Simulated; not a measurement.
Coulomb parameter of the 5f shell of the americium ion Am3+ in the model configuration [Rn] 5f5 7s1, as a second difference U = [E(n + 0.5) + E(n - 0.5) - 2 E(n)] / (0.5)^2 with all orbitals relaxed. "Bare": the charge of the atom changes with n. "Screened": the 7s shell takes up the change at fixed total charge, which measures U(5f,5f) + U(7s,7s) - 2 U(5f,7s). Calculated with a radial shooting solver on a logarithmic mesh with Libxc functionals: Dirac Kohn-Sham, LDA (Slater exchange, Perdew-Wang correlation), spin-unpolarised, spherical densities, point nucleus; open shells are shared between the two j in proportion to 2j + 1. Estimate both.

Answer. U(bare) = 14.949 eV, U(screened by 7s) = 4.211 eV.

Timing: 5 timed runs behind this took 0.23 to 0.24 s of wall time each (median 0.23 s), on one thread (processor not recorded).
